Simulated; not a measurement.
Hg3+, configuration [Xe] 4f14 5d(up 4.875, down 4.125) (fractional occupations, a model configuration).

All-electron calculation, non-relativistic Kohn-Sham, LDA (Slater exchange, Perdew-Wang correlation), spin-polarised, spherical densities, point nucleus; relativity is left out, which matters for an element this heavy. Program: a radial shooting solver on a logarithmic mesh with Libxc functionals.

Energy parts (eV):
| part | energy |
|---|---|
| total | -500742.86 |
| kinetic | 500578.14 |
| electron-nucleus | -1190180.70 |
| Hartree | 198091.53 |
| exchange-correlation | -9231.83 |

Orbitals (lengths in bohr, moments of r in powers of bohr; r(90%) holds 90 % of the orbital's charge):
orbital   occ.  eigenvalue (eV)  r(90%)       <r^4>
1s up        1        -75001.44  0.0336   5.777e-07
1s down      1        -75001.44  0.0336   5.777e-07
2s up        1        -12585.46   0.122  0.00009275
2s down      1        -12585.39   0.122  0.00009275
2p up        3        -12111.17   0.109  0.00005799
2p down      3        -12111.11   0.109  0.00005799
3s up        1        -2988.461   0.293    0.003143
3s down      1        -2988.422   0.293    0.003143
3p up        3        -2763.429   0.285    0.002772
3p down      3        -2763.391   0.285    0.002772
3d up        5        -2342.142   0.258    0.001838
3d down      5        -2342.091   0.258    0.001838
4s up        1        -665.2515   0.631     0.06929
4s down      1        -665.1841   0.631     0.06927
4p up        3        -567.6520   0.644     0.07438
4p down      3        -567.5805   0.644     0.07435
4d up        5        -387.5972   0.672     0.08721
4d down      5        -387.5136   0.672     0.08715
4f up        7        -145.1651   0.750      0.1407
4f down      7        -145.0619   0.750      0.1403
5s up        1        -126.2028    1.42       1.789
5s down      1        -125.7520    1.42       1.787
5p up        3         -94.4211    1.55       2.544
5p down      3         -93.9506    1.55       2.544
5d up    4.875         -44.0203    2.06       7.769
5d down  4.125         -43.5507    2.07       7.853

The highest occupied level is 5d down at -43.551 eV. Virial ratio -V/T = 2.00033. The density falls to 0.001 e/bohr^3 at r = 3.21 bohr. The spin density at the nucleus is -0.4527 e/bohr^3 (1s -0.0206, 2s -0.0437, 3s -0.0451, 4s 0.0057, 5s -0.3489). The electron density at the nucleus is 3.67e+05 e/bohr^3.

Cost: the run behind this needed 0.2 s of wall time on one thread (processor not recorded).
